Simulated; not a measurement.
Species: Au V. Configuration: [Xe] 4f14 5d7. Calculated with a radial shooting solver on a logarithmic mesh with Libxc functionals: scalar-relativistic Kohn-Sham, LDA (Slater exchange, VWN5 correlation), spin-polarised, spherical densities, finite nucleus; open shells are filled with parallel spins first (spin-orbit coupling, left out, can overturn this in heavy ions); Fermi nuclear charge, rms radius 5.4371 fm.

Local quantities along the radius. ELF = 1/(1 + alpha^2) is the electron localisation function; alpha = (tau - tau_W)/tau_unif compares the Pauli kinetic energy density with that of the uniform gas (summed over spins). tau is taken from the large components.

```
   r/bohr * ELF (the largest magnitude, 0.999, reaches the edge; | marks zero)
 0.001777 |                                                      *
  0.00239 |                                                      *
 0.003187 |                                                      *
 0.004285 |                                                      *
 0.005761 |                                                      *
 0.007746 |                                                     *
  0.01041 |                                                   *
  0.01389 |                                          *
  0.01867 |                         *
  0.02511 |                 *
  0.03376 |                           *
  0.04538 |                                       *
  0.06053 |                                     *
  0.08138 |                     *
   0.1094 |                       *
   0.1471 |                                      *
   0.1962 |                              *
   0.2638 |               *
   0.3546 |                                  *
   0.4768 |                                    *
   0.6411 |                   *
    0.855 |                        *
     1.15 |                                    *
    1.546 |                           *
    2.078 |          *
    2.794 |*
    3.726 *
     5.01 *
```

On this mesh the ELF has minima near r = 0.025, 0.094, 0.26, 0.74 bohr, which separate the shells, and maxima near 0.052 (0.74), 0.17 (0.70), 0.41 (0.72), 1.1 (0.67).

Self-consistent cycle (total energy in hartree, residual of the potential): 1: -18952.87980, 2e+01; 2: -18984.92942, 1e+01; 3: -18992.99746, 1e+00; 4: -18992.93580, 1e+00; 5: -18993.04581, 1e-01; 6: -18993.05054, 4e-02; 7: -18993.05068, 3e-02; 8: -18993.05081, 3e-03; 9: -18993.05083, 2e-05; 10: -18993.05083, 2e-05; 11: -18993.05083, 2e-05; 12: -18993.05083, 1e-06; 13: -18993.05083, 2e-08; 14: -18993.05083, 1e-08.

The calculation behind this took 0.3 s of wall time on one thread (processor not recorded).
